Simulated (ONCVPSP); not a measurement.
An odd input for ONCVPSP 4.0.1 (polonium)

Command:

```bash
oncvpsp.x < Po.dat > Po.out
```

Input:

```
# ATOM AND REFERENCE CONFIGURATION
# atsym  z   nc   nv     iexc    psfile
  Po 84.00   10    5  -116133      upf
#
#   n    l    f
    1    0    2.00
    2    0    2.00
    2    1    6.00
    3    0    2.00
    3    1    6.00
    3    2   10.00
    4    0    2.00
    4    1    6.00
    4    2   10.00
    4    3   14.00
    5    0    2.00
    5    1    6.00
    5    2   10.00
    6    0    2.00
    6    1    4.00
#
# PSEUDOPOTENTIAL AND OPTIMIZATION
# lmax
    2
#
#   l,   rc,      ep,       ncon, nbas, qcut
    0    1.55    0.00    4    7    9.20
    1    1.50    0.00    4    7    9.40
    2    1.25    0.00    4    8    6.80
#
# LOCAL POTENTIAL
# lloc, lpopt,  rc(5),   dvloc0
    4    1    0.80    0.00
#
# VANDERBILT-KLEINMAN-BYLANDER PROJECTORs
# l, nproj, debl
    0    2    0.90
    1    2    0.70
    2    1    3.60
#
# MODEL CORE CHARGE
# icmod, fcfact, rcfact
    0    0.00    0.00
#
# LOG DERIVATIVE ANALYSIS
# epsh1, epsh2, depsh
    5.00   -8.00    0.04
#
# OUTPUT GRID
# rlmax, drl
    6.00    0.01
#
# TEST CONFIGURATIONS
# ncnf
    4
# nvcnf
#   n    l    f
    5
    5    0    2.00
    5    1    6.00
    5    2   10.00
    6    0    2.00
    6    1    3.00
#
    5
    5    0    2.00
    5    1    6.00
    5    2   10.00
    6    0    2.00
    6    1    2.00
#
    5
    5    0    2.00
    5    1    6.00
    5    2   10.00
    6    0    2.00
    6    1    1.00
#
    5
    5    0    2.00
    5    1    6.00
    5    2    9.00
    6    0    2.00
    6    1    4.00
#
```

This is an input that runs to its end, with one change: epsh1 and epsh2 swapped. The unchanged file is no sound one. Note: no bound ghost flagged; GHOST(+) flagged for s at 28.3 eV, p at 286.3 eV.

**Question.** How does the run end?

**Answer.** The program refuses the input: "test_data: must have epsh2 > epsh1".

```
ONCVPSP  (Optimized Norm-Conservinng Vanderbilt PSeudopotential)
scalar-relativistic version 4.0.1

test_data: must have epsh2 > epsh1
ERROR: test_data found   1 ERROR; stopping
```
